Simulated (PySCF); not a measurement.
## Electric field gradients of Mo(CO)6 (SMILES [O+]#[C-]->[Mo](<-[C-]#[O+])(<-[C-]#[O+])(<-[C-]#[O+])(<-[C-]#[O+])<-[C-]#[O+])

Geometry:
```json
{"atom": "Mo1", "x (Å)": "0.002", "y (Å)": "0.001", "z (Å)": "0.002"}
{"atom": "C2", "x (Å)": "-0.014", "y (Å)": "0.001", "z (Å)": "1.982"}
{"atom": "O3", "x (Å)": "-0.033", "y (Å)": "0.006", "z (Å)": "3.116"}
{"atom": "C4", "x (Å)": "0.008", "y (Å)": "0.010", "z (Å)": "-1.978"}
{"atom": "O5", "x (Å)": "0.007", "y (Å)": "0.023", "z (Å)": "-3.112"}
{"atom": "C6", "x (Å)": "1.982", "y (Å)": "0.003", "z (Å)": "0.003"}
{"atom": "O7", "x (Å)": "3.117", "y (Å)": "-0.003", "z (Å)": "-0.007"}
{"atom": "C8", "x (Å)": "-1.977", "y (Å)": "-0.014", "z (Å)": "-0.012"}
{"atom": "O9", "x (Å)": "-3.112", "y (Å)": "-0.028", "z (Å)": "-0.024"}
{"atom": "C10", "x (Å)": "-0.006", "y (Å)": "1.980", "z (Å)": "0.007"}
{"atom": "O11", "x (Å)": "-0.011", "y (Å)": "3.115", "z (Å)": "0.013"}
{"atom": "C12", "x (Å)": "0.014", "y (Å)": "-1.979", "z (Å)": "0.003"}
{"atom": "O13", "x (Å)": "0.025", "y (Å)": "-3.114", "z (Å)": "0.008"}
```

Level of theory for the field gradients with picture change: PBE0/pcSseg-1 (x2c-TZVPall-2c with s functions decontracted on Mo), spin–orbit X2C-1e with SNSO screening, gas phase, finite nuclei, structure from GFN2-xTB (PySCF 2.14 with density-fitted X2C routines). The geometry comes from tight binding, so the shape of the complex may be an artefact.

Quadrupole moments (barn): 17O -0.02558.

Give Vzz, the asymmetry η and eQq/h.

Results:


```tsv
nucleus	atoms	Vzz (au)	η	eQq/h (MHz)
17O	O3/O5/O7/O9/O11/O13	-0.315	0.00	1.89
```

Timing: the PySCF run behind this (13 atoms in its input) took 18 min on one thread of Arm Neoverse N1, with a peak memory of 2.1 GiB. The host was shared, so the time is rough.
